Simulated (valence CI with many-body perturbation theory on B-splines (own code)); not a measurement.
# Bh⁷⁴⁺ in brief

Calculated by valence CI with perturbative core correlation (CI+MBPT): five valence electrons over a frozen Dirac-Fock core [Ar] 3d10, radial functions for each j: 11 s, 11 p, 10 d, 8 f, 5 g, 2 h, with the one-electron correlation potential Σ1 (screened to all orders), the two-electron term Σ2, the three-electron term Σ3, Breit, model QED; selected single and double excitations, second order for the rest, scaled by the run's own slope (own B-spline code, finite nucleus).

No measured spectrum was set against this ion. As an estimate, large intervals hold to a few tenths of a per cent, small ones and those within an open d or f shell to about a per cent. Among the levels kept, up to 2200 cm⁻¹ of a level comes from second order outside the variational space, and about a tenth of that is noise between levels of different J, which matters for small intervals.

Levels are named by their leading jj configuration (3d3/2^4 stands for four electrons in 3d with j = 3/2), which in mixed levels can hold well under half, so a name can repeat and another be missing.

Rates and lifetimes use the calculated energies. Strong lines usually hold to 10 to 20 %, long lifetimes can be off by a factor of two.

(1) What is the ground level?

(2) What is the ionisation energy?

(3) Name the longest-lived excited levels whose lifetime is computed, and their main decay.

(4) Among levels below 1967.5 eV, which E1 lines absorb most strongly from the ground level?

(5) How well does LS coupling describe the low levels?

Results:

(1) (4s^2 4p1/2^2 4p3/2) J=3/2, composition 49 % 4s2 4p3 2P° + 28 % 4s2 4p3 2D° + 23 % 4s2 4p3 4S°, g = 1.328.

(2) 5828.5 eV; NIST lists 5830 ± 90 eV (theoretical).

(3) (4s^2 4p1/2 4p3/2 4d5/2) J=9/2 at 1135.1 eV lives 1.28 ns, mostly by E2 to (4s^2 4p1/2^2 4d5/2) J=5/2; (4s^2 4p1/2 4p3/2^2) J=1/2 at 733.8 eV lives 461 ps, mostly by M1 to (4s^2 4p1/2^2 4p3/2) J=3/2; (4s^2 4p1/2 4p3/2^2) J=3/2 at 713.7 eV lives 308 ps, mostly by M1 to (4s^2 4p1/2^2 4p3/2) J=3/2.

(4) to (4s^2 4p1/2 4p3/2 4d3/2) J=5/2 at 1.210 nm, f = 0.924; to (4s^2 4p1/2 4p3/2 4d3/2) J=3/2 at 1.205 nm, f = 0.910; to (4s 4p1/2^2 4p3/2^2) J=3/2 at 1.320 nm, f = 0.381.

(5) Among the lowest 20 levels the leading LS term, summed over configurations, holds 54 % on average. For single configurations the figures are 52 % in LS and 95 % in jj coupling. Terms mix most in the J = 5/2 level at 427.2 eV, where the leading one holds 36 %.

Run time: the calculation behind this took 3.5 min on one thread of Intel Xeon 6975P-C (Granite Rapids). The host was shared, so the time is rough.
